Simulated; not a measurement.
Start from `C[CH2][AlH][CH3]` and change one atom or group to get `[CH3][AlH][CH3]`.

PBE0-D4/def2-TZVP geometries, multiplicity 1. Each molecule was computed in one conformer, which needn't be the lowest.

```
                                          property  `C[CH2][AlH][CH3]`
                 LUMO energy (PBE/def2-TZVPP) / eV               -1.60
             HOMO energy (ωB97M-V/def2-TZVPP) / eV               -9.52
                LUMO energy (PBE0/def2-TZVPP) / eV               -0.83
               HOMO energy (B3LYP/def2-TZVPP) / eV               -7.10
size of the dipole moment (ωB97M-V/def2-TZVPP) / D                0.61
             LUMO energy (ωB97M-V/def2-TZVPP) / eV                0.70
```

**Question.** What does the change do to each property? (Estimate.)

**Answer.** The calculation gave: 
```csv
property,`[CH3][AlH][CH3]`,shift
LUMO energy (PBE/def2-TZVPP) / eV,-1.61,-0.01
HOMO energy (ωB97M-V/def2-TZVPP) / eV,-10.00,-0.48
LUMO energy (PBE0/def2-TZVPP) / eV,-0.83,0.00
HOMO energy (B3LYP/def2-TZVPP) / eV,-7.54,-0.44
size of the dipole moment (ωB97M-V/def2-TZVPP) / D,0.67,0.06
LUMO energy (ωB97M-V/def2-TZVPP) / eV,0.71,0.01
```

Dipoles are sizes alone; their direction can turn.

B3LYP here is the variant with VWN-RPA as its local correlation; programs differ in this.

Positive LUMOs are unbound, so they and the gaps depend on the basis.

Wall times of runs on species here (10 to 13 atoms): PBE0-D4/def2-TZVPP single point (2 runs), 2 to 2.5 s each; B97M-V/def2-TZVPP single point (2 runs), 5.5 to 9.5 s each; PBE0-D4/def2-TZVP relaxation (2 runs), 12 to 31 s each; PBE0-D4/def2-TZVP vibrational analysis (2 runs), 90 s to 2 min each. They ran on 2 to 4 threads of Intel Xeon at 2.8 GHz (where recorded). Some hosts were shared, and the program was a development build.
